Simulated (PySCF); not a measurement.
Here is a job for PySCF.
```python
from pyscf import gto, scf, dft

mol = gto.Mole()
mol.atom = '''
    C    -0.95598982    0.74046675   -0.18042087
    C     0.31928344    1.14654821   -0.13970851
    C     1.20795229   -0.02950479    0.09797824
    C     0.23662075   -1.16012643    0.18479847
    C    -1.00734246   -0.69251146    0.02117299
    H    -1.82488021    1.35495894   -0.33600955
    H     0.69211177    2.14781454   -0.25441902
    H     1.78839080    0.07895790    1.01681441
    H     1.92285294   -0.16960675   -0.71579165
    H     0.53709637   -2.17783852    0.35412135
    H    -1.91871680   -1.26351985    0.03236258
'''
mol.basis = 'aug-cc-pvdz'
mol.verbose = 4
mol.build()

mf = dft.RKS(mol)
mf.xc = 'm062x'
mf = mf.density_fit(auxbasis='def2-universal-jkfit')
mf.kernel()
```

Task: What is the computed Mulliken (on the basis functions themselves) charges in atom order (DF-M062X/aug-cc-pVDZ (PySCF))?

Result: C1 0.46, C2 0.54, C3 0.61, C4 0.54, C5 0.46, H6 -0.54, H7 -0.51, H8 -0.25, H9 -0.24, H10 -0.51, H11 -0.54. The positive carbons and negative hydrogens are an artefact of Mulliken analysis with diffuse functions, not the real C–H polarity.

Task: Give the dipole moment at the level DF-M062X/aug-cc-pVDZ.

Result: 0.48 D

Task: What is the computed HOMO-LUMO gap (DF-M062X/aug-cc-pVDZ)?

Result: 7.44 eV

Task: What HOMO energy does DF-M062X/aug-cc-pVDZ give?

Result: -7.46 eV

Task: What total energy does DF-M062X/aug-cc-pVDZ give?

Result: -194.0339 Eh

Task: Roughly what does it cost on one core?

Result: roughly 30 core-seconds.
